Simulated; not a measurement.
Values are calculated unless marked as measured or tabulated.
N IV, 4 electrons, occupied as 1s1 2s2 3d1 (not the ground configuration).

Level of theory: Dirac Kohn-Sham, exchange-only B88, spin-unpolarised, spherical densities, finite nucleus; open shells fill j = l - 1/2 first; Fermi nuclear charge, rms radius 2.5582 fm (a radial shooting solver on a logarithmic mesh with Libxc functionals).

Energy parts (eV):
total: -919.891
kinetic: 921.108
electron-nucleus: -1979.392
Hartree: 222.960
exchange: -84.567

Orbitals (lengths in bohr, moments of r in powers of bohr; <r^-3> diverges for s and p1/2; r(90%) holds 90 % of the orbital's charge):
[
 {"orbital": "1s1/2", "occ.": "1", "eigenvalue (eV)": "-529.2096", "<r>": "0.2184", "<r^-3>": "-", "r(90%)": "0.389", "<r^4>": "0.01050", "small-component weight": "6.36e-04"},
 {"orbital": "2s1/2", "occ.": "2", "eigenvalue (eV)": "-84.5520", "<r>": "0.9875", "<r^-3>": "-", "r(90%)": "1.52", "<r^4>": "2.247", "small-component weight": "1.17e-04"},
 {"orbital": "3d3/2", "occ.": "1", "eigenvalue (eV)": "-20.8386", "<r>": "2.405", "<r^-3>": "0.2462", "r(90%)": "3.71", "<r^4>": "77.81", "small-component weight": "2.98e-05"},
 {"orbital": "3d5/2", "occ.": "0", "eigenvalue (eV)": "-20.8363", "<r>": "2.406", "<r^-3>": "0.2459", "r(90%)": "3.72", "<r^4>": "77.85", "small-component weight": "2.98e-05"}
]

The highest occupied level is 3d3/2 at -20.839 eV. The density falls to 0.001 e/bohr^3 at r = 3.56 bohr.

The calculation behind this took 0.06 s of wall time on one thread (processor not recorded).
